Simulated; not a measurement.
All-electron atom: Bk4+ in [Rn] 5f7 (the NIST ground configuration). Calculated with a radial shooting solver on a logarithmic mesh with Libxc functionals: scalar-relativistic Kohn-Sham, r2SCAN, spin-polarised, spherical densities, finite nucleus; open shells are filled with parallel spins first (spin-orbit coupling, left out, can overturn this in heavy ions); meta-GGA in the generalised Kohn-Sham scheme; Fermi nuclear charge, rms radius 5.82 fm (estimated from 0.836 A^(1/3) + 0.57 fm).

Local quantities along the radius. ELF = 1/(1 + alpha^2) is the electron localisation function; alpha = (tau - tau_W)/tau_unif compares the Pauli kinetic energy density with that of the uniform gas (summed over spins); r v_xc is r times the local exchange-correlation potential of spin up (hartree bohr, multiplicative part alone); 4 pi r^2 rho is in e/bohr. tau is taken from the large components.

| r (bohr) | ELF | alpha | r v_xc | 4 pi r^2 rho |
|---|---|---|---|---|
| 0.0005988 | 1.000 | 0.01615 | -0.1520 | 15.23 |
| 0.000805 | 1.000 | 0.01822 | -0.1742 | 22.34 |
| 0.001074 | 1.000 | 0.02105 | -0.2025 | 31.93 |
| 0.001432 | 0.999 | 0.02518 | -0.2379 | 44.78 |
| 0.001925 | 0.999 | 0.03168 | -0.2823 | 61.78 |
| 0.002568 | 0.998 | 0.04190 | -0.3335 | 81.74 |
| 0.003453 | 0.996 | 0.06013 | -0.3938 | 104.2 |
| 0.004605 | 0.991 | 0.09348 | -0.4593 | 124.7 |
| 0.006191 | 0.974 | 0.1645 | -0.5336 | 139.3 |
| 0.008258 | 0.907 | 0.3196 | -0.6097 | 142.4 |
| 0.01101 | 0.694 | 0.6635 | -0.6170 | 134.5 |
| 0.01481 | 0.399 | 1.227 | -0.5625 | 124.9 |
| 0.01975 | 0.353 | 1.354 | -0.6954 | 131.2 |
| 0.02655 | 0.571 | 0.8664 | -0.8707 | 161.6 |
| 0.03541 | 0.741 | 0.5917 | -1.034 | 191.2 |
| 0.04723 | 0.660 | 0.7174 | -1.087 | 184.6 |
| 0.06351 | 0.376 | 1.288 | -1.022 | 155.7 |
| 0.0847 | 0.464 | 1.075 | -1.234 | 166.3 |
| 0.1139 | 0.701 | 0.6528 | -1.530 | 188.2 |
| 0.1519 | 0.499 | 1.002 | -1.383 | 145.7 |
| 0.2026 | 0.350 | 1.364 | -1.362 | 119.6 |
| 0.2724 | 0.693 | 0.6649 | -1.850 | 139.2 |
| 0.3633 | 0.587 | 0.8395 | -1.656 | 96.10 |
| 0.4884 | 0.305 | 1.511 | -1.313 | 50.80 |
| 0.6514 | 0.629 | 0.7683 | -1.738 | 45.40 |
| 0.8758 | 0.529 | 0.9438 | -1.656 | 30.41 |
| 1.168 | 0.457 | 1.091 | -1.539 | 17.58 |
| 1.558 | 0.599 | 0.8181 | -1.411 | 9.954 |
| 2.095 | 0.468 | 1.065 | -0.9310 | 3.313 |
| 2.794 | 0.100 | 3.000 | -0.4301 | 0.5005 |
| 3.756 | 0.002 | 20.49 | -0.1998 | 0.02419 |
| 5.01 | 0.000 | 359.8 | -0.04107 | 0.0003365 |

On this mesh the ELF has minima near r = 0.017, 0.073, 0.18, 0.49, 1.0 bohr, which separate the shells, and maxima near 0.035 (0.74), 0.11 (0.70), 0.31 (0.71), 0.75 (0.63), 1.6 (0.60).

Self-consistent cycle (total energy in hartree, residual of the potential): 1: -32008.33109, 3e+01; 2: -32040.65417, 1e+01; 3: -32049.00421, 2e+00; 4: -32049.08849, 1e+00; 5: -32049.21733, 3e-01; 6: -32049.26485, 5e-02; 7: -32049.26705, 3e-03; 8: -32049.26704, 8e-04; 9: -32049.26706, 6e-05; 10: -32049.26706, 3e-05; 11: -32049.26705, 9e-07.

The calculation behind this needed 0.4 s on one thread of Arm Neoverse N1. The host was shared, so the time is rough.
